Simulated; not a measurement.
Reaction (hydrogenolysis of the Si–Ga bond): `C#C[Si](F)(F)[GaH2]` + H₂ → `C#C[SiH](F)F` + `[GaH3]`

Isolated molecules relaxed with PBE0-D4/def2-TZVP; ΔE leaves out vibrations. CCSD(T)/CBS is the MP2 limit (def2-TZVPP, def2-QZVPP) plus CCSD(T) − MP2 in def2-TZVPP, frozen cores. This one scheme is used for every species. DFT in def2-TZVPP. B3LYP here is the variant with VWN-RPA as its local correlation; programs differ in this. HSE06 is defined as in plane-wave codes. For Ga outer-core shells are correlated without core-valence functions, which leaves a few kJ/mol of doubt a bond. Scalar relativity is left out up to krypton.

Is it downhill or uphill in electronic energy at CCSD(T)/CBS, and by how much? (Best estimate.)

The calculation gave: Downhill: ΔE = -3.5 kcal/mol.

What do these levels give: BLYP-D4, r2SCAN-D4, B97M-V, B3LYP-D4, HSE06-D4, PBE-QIDH, revPBE, BLYP, PBE0, CCSD(T)/def2-SVP, CCSD(T)/def2-TZVPP, SCS-MP2/def2-QZVPP? (An estimate is asked.)

Computed: BLYP-D4 -0.9, r2SCAN-D4 -2.7, B97M-V -5.8, B3LYP-D4 -2.7, HSE06-D4 -2.0, PBE-QIDH -4.5, revPBE -1.7, BLYP -3.8, PBE0 -3.4, CCSD(T)/def2-SVP -7.1, CCSD(T)/def2-TZVPP -4.5, SCS-MP2/def2-QZVPP -5.4 kcal/mol.

Largest T1 diagnostic among the species: 0.013.

From r2SCAN to r2SCAN0 (25 % exact exchange), in def2-TZVPP and without D4, ΔE moves by −1.3 kcal/mol. Leaving LDA and LC-ωPBE aside and taking each functional with its dispersion term where it has one, the values, not all of them listed here, spread over 6.4 kcal/mol, from B97M-V to revPBE-D4.

Wall-clock times of runs on species here (2 to 9 atoms): revPBE-D4/def2-TZVPP single point (4 runs), 0.1 to 2 s each; PBE0-D4/def2-TZVP vibrational analysis (4 runs), 0.15 s to 2.2 min each. They ran on 2 to 4 threads of Intel Xeon Platinum 8488C (where recorded). Some hosts were shared, so the times are rough. The program was a development build.
